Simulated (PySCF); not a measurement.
CH4F2OSi, singlet, geometry from GFN2-xTB; CASSCF(6,4)/6-31G (PySCF).

A correct input:

Here is a job for PySCF.
```python
from pyscf import gto, scf, mcscf
import numpy

mol = gto.M(
    atom='''
C     1.75134802   -0.01003860   -0.62242699
Si   -0.01704949   -0.01184987   -0.00590827
O    -0.87700248   -1.11492948   -0.79118722
F    -0.73172445    1.41838748   -0.12820296
F    -0.13612802   -0.25829367    1.57412678
H     2.22928518   -0.96827422   -0.44462918
H     2.33657009    0.75294384   -0.11740230
H     1.79488772    0.18778604   -1.68873917
H    -1.80344616   -1.26773430   -0.61576821
''',
    basis='6-31g',
    verbose=3,
)

mf = scf.RHF(mol)
mf.kernel()
mc = mcscf.CASSCF(mf, 4, 6)
mc.fix_spin_(ss=0.0)
mc.kernel()
occ = numpy.linalg.eigvalsh(mc.fcisolver.make_rdm1(mc.ci, mc.ncas, mc.nelecas))[::-1]
ss = mc.fcisolver.spin_square(mc.ci, mc.ncas, mc.nelecas)[0]
print('natural occupations', occ.round(4), ' <S^2>', round(ss, 4))
```

It converges to -602.90543 Eh.

Edit:
```diff
 mf.kernel()
-mc = mcscf.CASSCF(mf, 4, 6)
+mc = mcscf.CASSCF(mf, 58, 6)
 mc.fix_spin_(ss=0.0)
```

What happens when this is run?

The active space reaches past the basis. The run stops with an error: `AssertionError`.

Edit:
```diff
 mc.fix_spin_(ss=0.0)
+mc.max_cycle_macro = 1
 mc.kernel()
```

Predict the outcome of the edited job.

max_cycle_macro is too small. The run doesn't converge: `natural occupations [1.9999e+00 1.9998e+00 1.9996e+00 7.0000e-04]  <S^2> 0.0`.
